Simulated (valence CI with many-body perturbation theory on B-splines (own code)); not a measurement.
Lv XXXV: key properties

Method: valence CI with perturbative core correlation (CI+MBPT): four valence electrons over a frozen Dirac-Fock core [Xe] 4f14 5d10, a basis of 7 s, 7 p, 7 d, 7 f, 4 g, 2 h functions for each j, with the one-electron correlation potential Σ1, the two-electron term Σ2, the three-electron term Σ3, Breit, model QED; selected CI, second order for the rest, scaled by the run's own slope (own B-spline code, finite nucleus).

No measured spectrum was set against this ion. As an estimate, large intervals hold to a few tenths of a per cent, small ones and those within an open d or f shell to about a per cent. The start configuration was taken from a lighter ion of the sequence.

Levels are named by their leading jj configuration (3d3/2^4 stands for four electrons in 3d with j = 3/2), which in mixed levels can hold well under half, so a name can repeat and another be missing.

Rates and lifetimes use the calculated energies. Strong lines usually hold to 10 to 20 %, long lifetimes can be off by a factor of two.

(1) What is the ground level?

(2) Where does the other parity begin?

(3) Name the longest-lived excited levels whose lifetime is computed, and their main decay.

(4) How well does LS coupling describe the low levels?

(5) What is the ionisation energy?

Answers

(1) (5f5/2^4) J=4, composition 39 % 5f⁴ ⁵I + 39 % 5f⁴ ³H + 9 % 5f⁴ ¹G, g = 0.777.

(2) At (5f5/2^3 6s) J=4, 143410 cm⁻¹.

(3) (5f5/2^4) J=2 at 21808 cm⁻¹ lives 109 s, mostly by E2 to (5f5/2^4) J=4; (5f5/2^3 5f7/2) J=8 at 102750 cm⁻¹ lives 4.87 s, mostly by M1 to (5f5/2^3 5f7/2) J=7; (5f5/2^3 5f7/2) J=7 at 99783 cm⁻¹ lives 883 ms, mostly by M1 to (5f5/2^3 5f7/2) J=6.

(4) Among the lowest 20 levels the leading LS term, summed over configurations, holds 41 % on average. For single configurations the figures are 41 % in LS and 95 % in jj coupling. Terms mix most in the J = 4 level at 149590 cm⁻¹, where the leading one holds 23 %.

(5) 1032.2 eV.

The run behind this took 3.5 min of wall time on one thread of Intel Xeon at 2.3 GHz. The host was shared with other jobs.
